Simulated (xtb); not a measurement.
Intended: C₂H₆In, doublet, at a GFN2-xTB geometry (such geometries of metal compounds can be far from the true shape) (the spin is typed, not shown lowest), GFN2-xTB (xtb).

Input for xtb:
```
$ xtb mol.xyz --gfn 2 --chrg 0 --uhf 1 --json

# file mol.xyz
10

In    0.22209102    0.00252529    0.26012453
C     0.99515327    0.27581596   -1.99153319
H     1.69127446   -0.51623116   -2.25950421
H     1.47249947    1.24515471   -2.11914099
H     0.10558994    0.21511946   -2.61559874
C    -2.11912037   -0.28868504    0.67609886
H    -2.43430131   -1.17463738    0.12790984
H    -2.62698284    0.58874743    0.27981532
H    -2.34673709   -0.40467801    1.73302269
```

Output, abridged:

```
########################################################################
[ERROR] Program stopped due to fatal error
-2- reading geometry input 'mol.xyz' failed
-1- Error: Atom number missmatch in xyz file
 --> mol.xyz:1:1-2
  |
1 | 10
  | ^^ found 9 atoms in input
  |
########################################################################
```

Task: Find the mistake and give the fix.

Result: The first line of the XYZ file counts one atom too many. The program stops before any SCF cycle: `-1- Error: Atom number missmatch in xyz file`. Mend: give the true count.
```diff
 # file mol.xyz
-10
+9
```
The mended run converges to -8.48199 Eh.
